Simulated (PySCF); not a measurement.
Isomers of C4H7ClSi. Method used: PBE0-D3(BJ)/def2-SVP geometry optimisation, gas phase (PySCF 2.14.0). Energies are electronic, without zero-point or thermal terms, for one conformer each. No frequencies were run at this level. Point groups hold within 0.08 Å.

Question: Rank from lowest to highest electronic energy at this level (kcal/mol).
A. `[CH:1]#[C:2][C@@H:3]([SiH3:4])[CH2:5][Cl:6]` with C2–C3–C5–Cl6 -179°
B. `[SiH3][C@@H]1C=C(Cl)C1`
C. `[CH:1]#[C:2][CH2:3][C@@H:4]([SiH3:5])[Cl:6]` with C2–C3–C4–Si5 65°

Answer: B (0.0), A (15.8), C (17.2).

As drawn, the lowest has a four-membered ring and a C=C bond outside aromatic rings, which the highest lacks; the highest has a C≡C bond, which the lowest lacks. Neighbours under 2.5 kcal/mol apart (C#C[C@@H]([SiH3])CCl and C#CC[C@@H]([SiH3])Cl) can change places with a better method, another conformer or zero-point energy.

```json
{"SMILES": "[SiH3][C@@H]1C=C(Cl)C1", "E (Eh)": "-905.47089", "E rel (kcal/mol)": "0.0", "dipole (D)": "1.17", "point group": "–", "A, B, C (MHz)": "7202, 1024, 1001"}
{"SMILES": "C#C[C@@H]([SiH3])CCl", "E (Eh)": "-905.44569", "E rel (kcal/mol)": "15.8", "dipole (D)": "1.26", "point group": "C1", "A, B, C (MHz)": "3345, 1425, 1045"}
{"SMILES": "C#CC[C@@H]([SiH3])Cl", "E (Eh)": "-905.44345", "E rel (kcal/mol)": "17.2", "dipole (D)": "1.30", "point group": "C1", "A, B, C (MHz)": "3320, 1427, 1046"}
```

Question: How do the relative energies change in single points at B3LYP/pcSseg-1 (no added dispersion term) on the same geometries?

Answer: 
```tsv
SMILES	PBE0-D3(BJ)/def2-SVP (kcal/mol)	B3LYP/pcSseg-1 (kcal/mol)	shift
[SiH3][C@@H]1C=C(Cl)C1	0.0	0.0	0.0
C#C[C@@H]([SiH3])CCl	15.8	7.4	-8.4
C#CC[C@@H]([SiH3])Cl	17.2	8.2	-9.0
```

Each column counts from its own lowest isomer. The order is unchanged; the largest shift is 9.0 kcal/mol.

Question: As an exercise, what shares would exp(−E/RT) give at 2000 K from these electronic energies alone (no entropy, no degeneracies)?

Answer: RT = 3.974 kcal/mol: [SiH3][C@@H]1C=C(Cl)C1 96.9 %, C#C[C@@H]([SiH3])CCl 1.8 %, C#CC[C@@H]([SiH3])Cl 1.3 %.

Wall times with 13 atoms in the input: B3LYP/pcSseg-1 NMR shielding (3 runs), 12 to 22 s each; PBE0-D3(BJ)/def2-SVP geometry optimisation (3 runs), 31 to 78 s each. They ran on one thread of Arm Neoverse N1 or Arm Neoverse V1. Each time covers all that its run computed. The hosts were shared with other jobs, which can slow a run.
